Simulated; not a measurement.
Computed with an electronic-structure code on PBE0-D4/def2-TZVP structures; ΔE is electronic, products minus reactants. CBS: MP2 limit from def2 TZ/QZ plus the TZ coupled-cluster correction, frozen cores. This one scheme is used for every species. Each species was taken in one conformer, which may not be the lowest.

Consider the formal hydrolysis of a C–N bond: `CB(C)CN` + H₂O → `CB(C)CO` + NH₃.

| species | CCSD(T)/CBS(def2) energy (Eh) |
| --- | --- |
| `CB(C)CN` | -199.68537 |
| H₂O | -76.37941 |
| `CB(C)CO` | -219.54936 |
| NH₃ | -56.50880 |

Task: Work out ΔE.

Result: ΔE = (-219.54936) + (-56.50880) − (-199.68537) − (-76.37941) = 0.00662 Eh = +4.2 kcal/mol.

Largest T1 diagnostic among the species: 0.010.

In def2-TZVPP, CCSD(T) changes the Hartree–Fock value by +1.2 kcal/mol (the triples alone add +0.0 kcal/mol) and MP2 changes it by +2.1 kcal/mol.

Wall times of runs on species here: CCSD(T)/def2-TZVPP single point (4 runs), 0.3 s to 13 min each. They ran on 2 to 4 threads of various AMD EPYC and Arm Neoverse processors (where recorded). Some shared hosts; development build.
